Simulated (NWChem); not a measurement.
```tsv
	SMILES	formula	geometry optimised at
A	[Mg]([SiH3])[I]	MgSiH3I	PBE0/def2-SVP
B	[Cl][GeH]([Cl])[Br]	GeHBrCl2	PBE-D3(BJ)/def2-SVP
C	[F][SnH]	SnHF, singlet	PBE0/def2-SVP
D	CC(F)=C(Cl)Cl	C3H3Cl2F	PBE0/def2-SVP
```

Problem. Rank by dipole moment, lowest first, as NWChem gives it at LRC-wPBEh/def2-SVP; def2 core potentials past Kr.

Solution. A (1.20 D), B (1.52 D), D (1.98 D), C (2.69 D)
